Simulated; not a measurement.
Consider the formal exchange of groups at the Al–C bond: `C/C(Cl)=[CH]\[AlH2]` + `CC[SiH2]F` → `C[CH]([AlH2])[SiH2]F` + `C=C(C)Cl`.

Isolated molecules relaxed with PBE0-D4/def2-TZVP; ΔE leaves out vibrations. CCSD(T)/CBS is the MP2 limit (def2-TZVPP, def2-QZVPP) plus CCSD(T) − MP2 in def2-TZVPP, frozen cores. This one scheme is used for every species. DFT in def2-TZVPP. B3LYP here is the variant with VWN-RPA as its local correlation; programs differ in this. Each species was taken in one conformer, which may not be the lowest. Close contacts that the SMILES don't draw, and that count in the energies: F···Al 2.07 Å in `C[CH]([AlH2])[SiH2]F`.

CCSD(T)/CBS gives -0.01 eV.

(1) Another level gave -0.05 eV. Which?
A. r2SCAN/def2-TZVPP
B. HF/def2-TZVPP
C. ωB97M-V/def2-TZVPP
D. B3LYP/def2-TZVPP

Largest T1 diagnostic among the species: 0.011.

Results:

(1) C. ωB97M-V -0.05, B3LYP 0.09, r2SCAN 0.00, HF/def2-TZVPP 0.18 eV.

In def2-TZVPP, CCSD(T) changes the Hartree–Fock value by −0.17 eV (the triples alone add −0.02 eV) and MP2 changes it by −0.16 eV. The D4 term adds −0.03 eV with B3LYP and −0.02 eV with PBE0; it sums over pairs of atoms, weighted by their polarisabilities, and B3LYP, whose exchange is more repulsive, gets the larger term.

CCSD(T)/CBS has its own doubt, a few kJ/mol and more with outer-core shells, so smaller differences from it don't rank the levels.

Wall-clock times of runs on species here (9 to 13 atoms): PBE0-D4/def2-TZVPP single point (4 runs), 1.3 to 3.1 s each on 2 to 4 threads; PBE0-D4/def2-TZVP vibrational analysis (3 runs), 53 s to 2.7 min each on 2 to 4 threads, plus one NVIDIA H100 GPU for one of the runs. They ran on AMD EPYC 7R13 or Arm Neoverse V2 (where recorded). Some hosts and some GPUs were shared, so the times are rough. The program was a development build.
